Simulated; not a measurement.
Two structures of C3H16GaNSi2, closed shell, reached by relaxing down either side of one saddle point (PBE0-D4/def2-TZVP). Energies are electronic, without zero-point energy. Basis: def2-TZVPP and def2-QZVPP; cores frozen in the correlated methods. Filled d shells of the heavier atoms are correlated. The def2 sets are not built for correlating such inner shells, so the correlated values are less sure here. Extrapolation: Hartree–Fock as exp(−7.88 √X), correlation as X^−2.97. First:

```json
{"atom": "Ga1", "x (Å)": "-0.3538", "y (Å)": "-1.0225", "z (Å)": "-0.1352"}
{"atom": "C2", "x (Å)": "1.3073", "y (Å)": "-2.1210", "z (Å)": "-0.0314"}
{"atom": "C3", "x (Å)": "-1.1976", "y (Å)": "-0.7469", "z (Å)": "-1.9182"}
{"atom": "C4", "x (Å)": "-1.6033", "y (Å)": "-1.0458", "z (Å)": "1.4158"}
{"atom": "H5", "x (Å)": "1.7104", "y (Å)": "0.4737", "z (Å)": "0.2487"}
{"atom": "N6", "x (Å)": "0.8109", "y (Å)": "0.9461", "z (Å)": "0.1830"}
{"atom": "Si7", "x (Å)": "0.7528", "y (Å)": "1.9523", "z (Å)": "-1.2704"}
{"atom": "Si8", "x (Å)": "0.3903", "y (Å)": "1.6797", "z (Å)": "1.7364"}
{"atom": "H9", "x (Å)": "1.8095", "y (Å)": "-2.0223", "z (Å)": "0.9363"}
{"atom": "H10", "x (Å)": "1.0692", "y (Å)": "-3.1815", "z (Å)": "-0.1553"}
{"atom": "H11", "x (Å)": "2.0230", "y (Å)": "-1.8652", "z (Å)": "-0.8193"}
{"atom": "H12", "x (Å)": "-0.4836", "y (Å)": "-0.6582", "z (Å)": "-2.7396"}
{"atom": "H13", "x (Å)": "-1.8688", "y (Å)": "0.1151", "z (Å)": "-1.9460"}
{"atom": "H14", "x (Å)": "-1.8125", "y (Å)": "-1.6299", "z (Å)": "-2.1230"}
{"atom": "H15", "x (Å)": "-2.2242", "y (Å)": "-1.9426", "z (Å)": "1.3150"}
{"atom": "H16", "x (Å)": "-2.2856", "y (Å)": "-0.1923", "z (Å)": "1.4289"}
{"atom": "H17", "x (Å)": "-1.1074", "y (Å)": "-1.1095", "z (Å)": "2.3866"}
{"atom": "H18", "x (Å)": "-0.6471", "y (Å)": "2.3944", "z (Å)": "-1.4489"}
{"atom": "H19", "x (Å)": "1.2463", "y (Å)": "1.1594", "z (Å)": "-2.4167"}
{"atom": "H20", "x (Å)": "1.6198", "y (Å)": "3.1487", "z (Å)": "-1.0932"}
{"atom": "H21", "x (Å)": "-1.0228", "y (Å)": "2.1083", "z (Å)": "1.6579"}
{"atom": "H22", "x (Å)": "0.6220", "y (Å)": "0.6872", "z (Å)": "2.8077"}
{"atom": "H23", "x (Å)": "1.2455", "y (Å)": "2.8728", "z (Å)": "1.9812"}
```

Second:

Ga1  (-1.016, -0.228, -0.154)
C2  (1.704, -1.979, 0.096)
C3  (-1.288, -0.769, -2.020)
C4  (-1.763, -1.010, 1.483)
H5  (1.643, -1.408, 1.022)
N6  (0.039, 1.310, 0.095)
Si7  (0.748, 2.040, -1.295)
Si8  (0.334, 1.838, 1.708)
H9  (2.538, -2.678, 0.162)
H10  (0.786, -2.550, -0.056)
H11  (1.870, -1.303, -0.743)
H12  (-0.350, -0.737, -2.579)
H13  (-1.984, -0.083, -2.509)
H14  (-1.700, -1.777, -2.085)
H15  (-2.177, -2.003, 1.297)
H16  (-2.563, -0.374, 1.870)
H17  (-1.002, -1.088, 2.262)
H18  (-0.285, 2.378, -2.315)
H19  (1.725, 1.131, -1.965)
H20  (1.466, 3.286, -0.916)
H21  (-0.940, 2.038, 2.453)
H22  (1.129, 0.841, 2.485)
H23  (1.087, 3.121, 1.703)
(Å)

(1) Which bonds change from the first to the second?

(2) Give the saddle point's structure and its height above each. (Judge from chemistry; the value comes from the calculation.)

No T1 diagnostic of these runs exceeds 0.012. The start structure is not quite a true minimum (one mode of 32i cm⁻¹).

Answers

(1) C₃H₉Ga ([CH3][Ga]([CH3])[CH3]) + Si₂NH₇ ([SiH3][NH][SiH3]) → C₂H₁₂GaNSi₂ ([CH3][Ga]([CH3])[N]([SiH3])[SiH3]) + CH₄; bonds formed: C2–H5; dative contacts that become bonds: Ga1–N6; bonds broken: Ga1–C2, H5–N6.

(2) By the calculation: 25.90 kcal/mol above the first and 38.25 kcal/mol above the second (CCSD(T) at an estimated basis limit (MP2 extrapolated from triple and quadruple zeta, plus CCSD(T) − MP2 in triple zeta)).
```
23
angstrom
Ga -0.6529 -0.7439 -0.1466
C 1.3738 -1.6097 0.0209
C -1.2421 -0.8567 -2.0197
C -1.6674 -1.1742 1.4823
H 1.0911 -0.2011 0.1144
N 0.5132 0.9729 0.1506
Si 0.8289 1.9393 -1.2576
Si 0.4654 1.6676 1.7417
H 1.8936 -1.6950 0.9783
H 0.8586 -2.5699 -0.1229
H 2.1016 -1.5405 -0.7911
H -0.3964 -0.9033 -2.7070
H -1.8518 0.0085 -2.2895
H -1.8532 -1.7498 -2.1683
H -2.2476 -2.0877 1.3324
H -2.3696 -0.3738 1.7268
H -1.0106 -1.3240 2.3405
H -0.4141 2.5572 -1.7967
H 1.4142 1.0647 -2.3092
H 1.7919 3.0289 -0.9400
H -0.8853 2.1979 2.0753
H 0.8133 0.6111 2.7294
H 1.4458 2.7815 1.8563
```

The step is the kind of exchange with an N–H group that builds nitride films in atomic layer and chemical vapour deposition. Here a small cluster stands in for the surface site.

Labels in which every atom is bracketed show which atoms are joined, not bond orders.

For scale, one of the runs: CCSD(T)/def2-TZVPP, 480 basis functions, launched by `dft run in.yaml --threads 4 --pin off --events-out ev --progress --plain --max-ram 66560MiB --backend cuda --devices 0, --max-vram 37GiB`. Time: 39 s of wall clock on 4 CPU threads of an AMD EPYC 7R13 and a share of one NVIDIA H100; the host was shared. Peak host memory: 1.2 GiB.
